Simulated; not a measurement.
mer-MnCl3(THF)3 (C₁₂H₂₄Cl₃MnO₃), relaxed as a triplet with UKS PBE-D4/def2-SVP, starting from the PBE-D4/def2-SVP geometry of the neutral quintet. Force threshold 0.03 eV/Å.

Single mean-field runs in def2-SVP are fitted with def2-universal-jkfit. The charge 0 triplet is spin-contaminated (final ⟨S²⟩ up to 2.29, 2.00 for a pure state). The name describes the quintet; other states may take another shape. At PBE-D4/def2-SVP a quintet of charge 0 lies 0.97 eV below the triplet, each at its own geometry.

Start:

```xyz
43

Mn   -0.243   -0.342   -0.387
Cl    1.586   -0.795   -1.657
Cl   -1.978    0.342    0.938
Cl   -1.460   -1.938   -1.364
O     0.902    1.079    0.583
C     0.957    1.221    2.033
C     2.107    2.196    2.281
C     2.120    3.034    0.993
C     1.840    1.980   -0.068
H     1.108    0.212    2.465
H    -0.030    1.605    2.362
H     1.951    2.798    3.197
H     3.067    1.650    2.392
H     1.310    3.793    1.013
H     3.080    3.560    0.821
H     1.351    2.347   -0.990
H     2.743    1.399   -0.354
O    -0.689    1.382   -1.921
C    -1.769    2.309   -1.693
C    -2.987    1.639   -2.338
C    -2.373    0.819   -3.505
C    -0.852    0.951   -3.293
H    -1.516    3.276   -2.189
H    -1.854    2.454   -0.601
H    -3.457    0.965   -1.596
H    -3.743    2.377   -2.671
H    -2.678   -0.242   -3.436
H    -2.672    1.204   -4.500
H    -0.279    0.013   -3.409
H    -0.411    1.732   -3.954
O     0.423   -1.856    1.268
C     1.432   -2.841    0.898
C     1.108   -4.087    1.718
C    -0.421   -3.999    1.815
C    -0.633   -2.506    2.033
H     2.431   -2.403    1.098
H     1.350   -3.029   -0.193
H     1.470   -5.013    1.229
H     1.567   -4.031    2.728
H    -0.887   -4.302    0.854
H    -0.854   -4.615    2.627
H    -1.604   -2.122    1.669
H    -0.514   -2.219    3.103
```

```
        step  energy (eV)  largest force component (eV/Å)  SCF passes
           1  -87795.2459                           0.401          79
           2  -87795.3144                           0.380          50
           3  -87795.3575                           0.224          56
           4  -87795.3699                           0.151          40
5 (rejected)  -87795.1125                           1.469          46
           6  -87795.3823                           0.084          39
           7  -87795.3878                           0.060          39
           8  -87795.3909                           0.061          32
           9  -87795.3930                           0.066          32
          10  -87795.3941                           0.052          33
          11  -87795.3952                           0.025          34
```

Force components are those of the run's own axes.

End:

Cartesian coordinates in Å:
```
Mn -0.2291 -0.3447 -0.4089
Cl 1.6679 -0.7188 -1.6365
Cl -2.0047 0.3258 0.9080
Cl -1.4147 -1.9662 -1.4019
O 0.8479 1.0938 0.5974
C 0.9333 1.1450 2.0482
C 2.0505 2.1473 2.3412
C 2.0413 3.0414 1.0920
C 1.7750 2.0272 -0.0119
H 1.1412 0.1210 2.4156
H -0.0637 1.4587 2.4197
H 1.8766 2.7032 3.2830
H 3.0277 1.6284 2.4297
H 1.2154 3.7814 1.1468
H 2.9891 3.5936 0.9394
H 1.2901 2.4308 -0.9202
H 2.6843 1.4703 -0.3245
O -0.6650 1.1072 -1.8124
C -1.6313 2.1707 -1.6148
C -2.8955 1.6564 -2.3020
C -2.3515 0.7646 -3.4513
C -0.8360 0.7040 -3.2013
H -1.2231 3.0824 -2.1086
H -1.7307 2.3279 -0.5267
H -3.4674 1.0482 -1.5747
H -3.5411 2.4834 -2.6570
H -2.7845 -0.2514 -3.3934
H -2.5706 1.1836 -4.4533
H -0.3797 -0.2945 -3.3063
H -0.2748 1.4359 -3.8225
O 0.3648 -1.7642 1.0111
C 1.2965 -2.8143 0.5885
C 1.1262 -3.9180 1.6209
C -0.3802 -3.8444 1.8947
C -0.6321 -2.3432 1.9250
H 2.3010 -2.3561 0.5316
H 1.0012 -3.1423 -0.4299
H 1.4589 -4.9003 1.2319
H 1.7077 -3.6975 2.5423
H -0.9435 -4.2988 1.0530
H -0.6925 -4.3411 2.8350
H -1.6335 -2.0372 1.5756
H -0.4514 -1.8991 2.9280
```

By distances, no bond broke or formed. The bond that changes most is Mn1–O18, from 2.35 to 2.07 Å (atoms count from 1).

No frequencies were taken in this run, so the end may be a saddle point.

Run time 58 s (2 threads of AMD EPYC 7R13 on a shared host and a share (18 GiB) of an NVIDIA H100 80GB HBM3).
